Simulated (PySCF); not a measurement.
CH8BPSi.
InChI=1S/CH8BPSi/c1-2-3-4/h2-3H,1,4H3

Computed, not measured: PySCF, TDDFT CAM-B3LYP/def2-SVPD, vertical, gas phase, core orbitals frozen in the response. One conformer (not necessarily the lowest) at the PBE0-D3(BJ)/def2-SVP geometry, without solvent, vibrations or thermal averaging. Torsions of this conformer, `[CH3:1][BH:2][PH:3][SiH3:4]`: C1–B2–P3–Si4 -137°.

Broadening: Gaussians 0.3 eV wide at half height, area fixed by f = 4.319×10⁻⁹ ∫ε dν̃. The width is an assumption, not a result. The curve ends short of the highest state used, and states not computed would add to its high-energy end.

| E (eV) | ε (L mol⁻¹ cm⁻¹) |
| --- | --- |
| 4.49 | 13 |
| 4.54 | 47 |
| 4.59 | 150 |
| 4.64 | 407 |
| 4.70 | 1104 |
| 4.75 | 2140 |
| 4.80 | 3557 |
| 4.85 | 5067 |
| 4.90 | 6189 |
| 4.95 | 6479 |
| 5.01 | 5587 |
| 5.06 | 4168 |
| 5.11 | 2666 |
| 5.16 | 1461 |
| 5.21 | 687 |
| 5.26 | 277 |
| 5.31 | 96 |
| 5.37 | 22 |
| 5.42 | 6 |
| 5.47 | 3 |
| 5.52 | 9 |
| 5.57 | 33 |
| 5.62 | 113 |
| 5.68 | 400 |
| 5.73 | 967 |
| 5.78 | 2004 |
| 5.83 | 3561 |
| 5.88 | 5427 |
| 5.93 | 7094 |
| 5.98 | 7960 |
| 6.04 | 7499 |
| 6.09 | 6112 |
| 6.14 | 4478 |
| 6.19 | 3271 |
| 6.24 | 2926 |
| 6.29 | 3546 |
| 6.35 | 5242 |
| 6.40 | 6864 |
| 6.45 | 8018 |
| 6.50 | 8239 |
| 6.55 | 7453 |
| 6.60 | 6033 |
| 6.65 | 4577 |
| 6.71 | 3445 |
| 6.76 | 3134 |
| 6.81 | 3137 |
| 6.86 | 3089 |
| 6.91 | 2762 |
| 6.96 | 2162 |
| 7.02 | 1332 |
| 7.07 | 767 |
| 7.12 | 422 |
| 7.17 | 313 |
| 7.22 | 435 |
| 7.27 | 796 |
| 7.32 | 1405 |

Problem. Where are the band maxima, and which computed states make them?

Solution. 251 nm (4.94 eV), ε about 6500, made up of S1 (100%); 207 nm (5.99 eV), ε about 8000, made up of S2 (99%); 191 nm (6.48 eV), ε about 8300, made up of S4 (36%) and S5 (63%); 182 nm (6.83 eV), ε about 3100, made up of S6 (90%) (hardly more than a shoulder) (ε in L mol⁻¹ cm⁻¹; maxima over ε = 5, shares over 10%). At its high-energy end, 7.32 eV, the curve is still rising (ε about 1400, from S7 and S9). The states used: S1 4.94 eV (f 0.072); S2 5.99 eV (f 0.089); S3 6.21 eV (f 0.0016); S4 6.43 eV (f 0.036); S5 6.51 eV (f 0.060); S6 6.86 eV (f 0.033); S7 7.46 eV (f 0.023); S8 7.60 eV (f 0.013); S9 7.64 eV (f 0.037); S10 7.92 eV (f 0.062).

Problem. Does any computed singlet lie in the visible range?

Solution. No computed singlet lies in the visible range (380 to 750 nm); the lowest, at 251 nm, stands 1.68 eV above its violet end (3.26 eV).

Problem. Coming from long wavelengths, where does ε first pass 100 L mol⁻¹ cm⁻¹?

Solution. At about 271 nm (4.57 eV), 0.37 eV below S1.

Problem. What would ε be at 6.48 eV, the highest of these maxima, with half the width (0.15 eV)?

Solution. About 14100 L mol⁻¹ cm⁻¹ against 8280, a factor of about 1.7; a lone state at its own centre would give exactly 2.

The vertical ionisation energy (ΔSCF) is 9.18 eV, 1.26 eV above S10.

Cost: the TDDFT CAM-B3LYP/def2-SVPD run behind this (12 atoms in its input) took 52 s (wall time) on one thread (processor not recorded).
